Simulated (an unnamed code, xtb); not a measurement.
PBE against PBE0 for CH6F2Si2 (SMILES F[SiH](F)C[SiH3]), multiplicity 1. Each level is taken at its own relaxed geometries (xtb for GFN2-xTB; the unnamed code for the rest; where no basis is named, def2-TZVP; DFT functionals carry a dispersion term only where D3 is named).

The structure compared is the lowest at PBE0 among those that both levels reach and that pass the checks made (modes over 15 cm⁻¹, clear bonding, no singlet with degenerate open orbitals and, where defined, T1 under 0.022 for singlets or 0.03 for open shells and <S²> within 0.1 of the pure value). Its geometry at PBE:

```xyz
11

F      1.4096     0.9441    -1.6414
Si     0.6170     1.4149    -0.3215
F     -0.0103     2.8608    -0.6501
C     -0.7272     0.2030     0.0665
Si    -0.1626    -1.5846     0.3283
H      1.6122     1.5962     0.7669
H     -1.4735     0.2253    -0.7449
H     -1.2363     0.5473     0.9828
H      0.3396    -2.1619    -0.9538
H      0.9355    -1.6316     1.3432
H     -1.3040    -2.4134     0.8240
```
Charge 0, spin multiplicity 1.

```tsv
quantity	GFN2-xTB	PBE	PBE0
C1 saddle (mode on H atoms) above the C1 minimum (kcal/mol)	-	0.8	…
mean C–H bond (Å)	1.091	1.103	…
mean C–Si bond (Å)	1.892	1.872	…
mean F–Si bond (Å)	1.602	1.610	…
mean Si–H bond (Å)	1.459	1.493	…
highest mode (cm⁻¹)	2990	3029	…
harmonic zero-point energy (kcal/mol)	40.45	40.70	…
```

Estimate the withheld PBE0 values from the levels shown.


- C1 saddle (mode on H atoms) above the C1 minimum (kcal/mol), PBE0: 0.8
- mean C–H bond (Å), PBE0: 1.096
- mean C–Si bond (Å), PBE0: 1.859
- mean F–Si bond (Å), PBE0: 1.591
- mean Si–H bond (Å), PBE0: 1.483
- highest mode (cm⁻¹), PBE0: 3109
- harmonic zero-point energy (kcal/mol), PBE0: 42.00

PBE − PBE0: C1 saddle (mode on H atoms) above the C1 minimum (kcal/mol) 0.0; mean C–H bond (Å) +0.007; mean C–Si bond (Å) +0.012; mean F–Si bond (Å) +0.019; mean Si–H bond (Å) +0.009; highest mode (cm⁻¹) -80; harmonic zero-point energy (kcal/mol) -1.30.

A dash: that level gave no like point that passes the checks.

Energy differences are electronic, without zero-point terms. The ab initio and DFT runs are restricted. Only some starts were tried; other isomers or loose complexes may lie lower. Modes are matched by rank, not by symmetry. 

PBE0 is itself an approximate functional, so these are differences between two approximations. Differences are taken before rounding.
Bonds are judged by distance (1.2 times the sum of covalent radii, 1.32 for bridging hydrogen, 1.5 where pieces are held stiffly; atoms across a flat four-ring of two O, N, S or halogen bridges, and doubly bridged s-block atoms, are not joined).
